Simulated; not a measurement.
Values are calculated unless marked as measured or tabulated.
Species: neutral livermorium. Configuration: [Rn] 5f14 6d10 7s2 7p2 7d2 (a chosen configuration; the ground configuration is not known).

Code: a radial shooting solver on a logarithmic mesh with Libxc functionals. Model: scalar-relativistic Kohn-Sham, SOGGA, spin-unpolarised, spherical densities, finite nucleus; Fermi nuclear charge, rms radius 6.12 fm (estimated from 0.836 A^(1/3) + 0.57 fm).

Energy parts (eV):
| part | energy |
|---|---|
| total | -1404985.11 |
| kinetic | 1923414.71 |
| electron-nucleus | -3800737.32 |
| Hartree | 491887.60 |
| exchange-correlation | -19550.09 |

Orbitals (lengths in bohr, moments of r in powers of bohr; <r^-3> diverges for s and p1/2):
1s: occ. 2; eigenvalue (eV) -211936.9; <1/r> 206.3; <r> 0.009135; <r^2> 0.0001234
2s: occ. 2; eigenvalue (eV) -43956.12; <1/r> 48.65; <r> 0.03843; <r^2> 0.001785
2p: occ. 6; eigenvalue (eV) -32118.87; <1/r> 32.96; <r> 0.03966; <r^-3> 138300; <r^2> 0.001944
3s: occ. 2; eigenvalue (eV) -11897.83; <1/r> 17.12; <r> 0.1009; <r^2> 0.01172
3p: occ. 6; eigenvalue (eV) -8756.695; <1/r> 12.93; <r> 0.1118; <r^-3> 36970; <r^2> 0.01456
3d: occ. 10; eigenvalue (eV) -6992.223; <1/r> 11.54; <r> 0.1037; <r^-3> 3062; <r^2> 0.01255
4s: occ. 2; eigenvalue (eV) -3473.329; <1/r> 7.454; <r> 0.2151; <r^2> 0.05228
4p: occ. 6; eigenvalue (eV) -2458.784; <1/r> 5.902; <r> 0.2447; <r^-3> 10910; <r^2> 0.06802
4d: occ. 10; eigenvalue (eV) -1788.860; <1/r> 5.255; <r> 0.2531; <r^-3> 855.8; <r^2> 0.07354
4f: occ. 14; eigenvalue (eV) -1185.895; <1/r> 4.881; <r> 0.2393; <r^-3> 200.9; <r^2> 0.06584
5s: occ. 2; eigenvalue (eV) -945.6230; <1/r> 3.546; <r> 0.4216; <r^2> 0.1988
5p: occ. 6; eigenvalue (eV) -604.4125; <1/r> 2.844; <r> 0.4928; <r^-3> 3208; <r^2> 0.2724
5d: occ. 10; eigenvalue (eV) -356.7817; <1/r> 2.436; <r> 0.5530; <r^-3> 225.4; <r^2> 0.3459
5f: occ. 14; eigenvalue (eV) -132.7665; <1/r> 2.020; <r> 0.6400; <r^-3> 40.62; <r^2> 0.4731
6s: occ. 2; eigenvalue (eV) -198.0059; <1/r> 1.650; <r> 0.8411; <r^2> 0.7870
6p: occ. 6; eigenvalue (eV) -101.3598; <1/r> 1.264; <r> 1.050; <r^-3> 709.6; <r^2> 1.230
6d: occ. 10; eigenvalue (eV) -33.2328; <1/r> 0.9272; <r> 1.396; <r^-3> 33.85; <r^2> 2.210
7s: occ. 2; eigenvalue (eV) -27.8218; <1/r> 0.6739; <r> 1.915; <r^2> 4.095
7p: occ. 2; eigenvalue (eV) -10.0044; <1/r> 0.4541; <r> 2.769; <r^-3> 83.05; <r^2> 8.670
7d: occ. 2; eigenvalue (eV) -1.1318; <1/r> 0.2047; <r> 6.075; <r^-3> 1.035; <r^2> 43.19

The highest occupied level is 7d at -1.132 eV. The density falls to 0.001 e/bohr^3 at r = 5.53 bohr.

The calculation behind this took 0.38 s on one thread (processor not recorded).
